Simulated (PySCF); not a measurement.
# How methods differ on the excitation energy of At

At [Xe] 4f14 5d10 6s2 6p5 (2P) → At [Xe] 4f14 5d10 6s1 6p6 (2S), as a difference of total energies. All numbers are calculated (PySCF 2.14, the spin-free X2C one-electron Hamiltonian (Gaussian nucleus), in aug-cc-pwCVTZ-DK3 with one added diffuse shell each of s, d, f type (12s10p9d6f1g, 138 functions)). Correlated levels: valence: [Xe] 4f14 5d10 frozen; valence and next inner shell: [Kr] 4d10 4f14 frozen. The calculations carry no spin-orbit coupling.

```
                                method  excitation energy (cm⁻¹)
                                   UHF                    118620
                                   LDA                    102240
                                   PBE                    101990
                                  PBE0                    106360
                                r2SCAN                    105100
                         MP2 (valence)                    105530
                     SCS-MP2 (valence)                    103860
    MP2 (valence and next inner shell)                    101490
SCS-MP2 (valence and next inner shell)                    100240
```

A first-order spin-orbit estimate (lowest level to lowest level, LS coupling) adds 0.844 eV.

The upper state lies above the first ionisation limit, where it may autoionise and the basis confines it.
